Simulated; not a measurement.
Isomers of C3H9NSi, relaxed with PBE0-D4/def2-TZVP; electronic energies, one conformer each and not always the lowest. Functionals use def2-TZVPP; CBS adds triple-zeta CCSD(T) − MP2 to the MP2 limit of def2-TZVPP and def2-QZVPP.

(1) Order them by energy at frozen-core CCSD(T)/CBS, lowest first. (An estimate is asked.)
A. `C/N=C(\C)[SiH3]`
B. `CNC1C[SiH2]1`
C. `C/C(N)=C\[SiH3]`
D. `C/C([SiH3])=C\N`
E. `C=C([SiH3])NC`

(2) How do B3LYP-D4, MP2/CBS(def2), B2PLYP, PBE0-D4 place them (kcal/mol, against `C/C(N)=C\[SiH3]`)? (An estimate is asked.)

Answers

(1) C (0.0 kcal/mol), D (1.9 kcal/mol), A (12.8 kcal/mol), E (14.4 kcal/mol), B (27.7 kcal/mol).

(2) The calculation gave: 
```
           isomer  B3LYP-D4  MP2/CBS(def2)  B2PLYP  PBE0-D4
`C/C([SiH3])=C\N`       1.9            1.6     1.9      2.1
   `CNC1C[SiH2]1`      30.4           27.0    29.4     26.3
`C/N=C(\C)[SiH3]`      13.2           14.5    13.0     14.8
  `C=C([SiH3])NC`      13.7           15.3    14.3     14.8
```

B3LYP here is the variant with VWN-RPA as its local correlation; programs differ in this.

Wall times of runs on species here (14 atoms): PBE0-D4/def2-TZVPP single point (5 runs), 2.8 to 4.7 s each; CCSD(T)/def2-TZVPP single point (5 runs), 3.4 to 4.8 min each. They ran on 4 threads of Arm Neoverse V1 or Arm Neoverse V2 (where recorded). Some hosts were shared, and the program was a development build.
